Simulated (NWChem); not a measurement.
|  | SMILES | formula | geometry optimised at |
|---|---|---|---|
| A | C=C1C=CC=N1 | C5H5N | B3LYP/6-31G* (spherical d) |
| B | CBO[SiH3] | CH7BOSi | PBE0/def2-SVP |
| C | O=C[Se]C | C2H4OSe | PBE0/def2-SVP |
| D | CNB(N)O | CH7BN2O | PBE-D3(BJ)/def2-SVP |

**Question.** Rank by dipole moment, lowest first, as NWChem gives it at LDA (Slater exchange, PW92)/6-31G*. Flexible species stand in one conformer each, which need not be the lowest.

**Answer.** B (0.49 D), C (1.14 D), D (1.58 D), A (1.93 D)
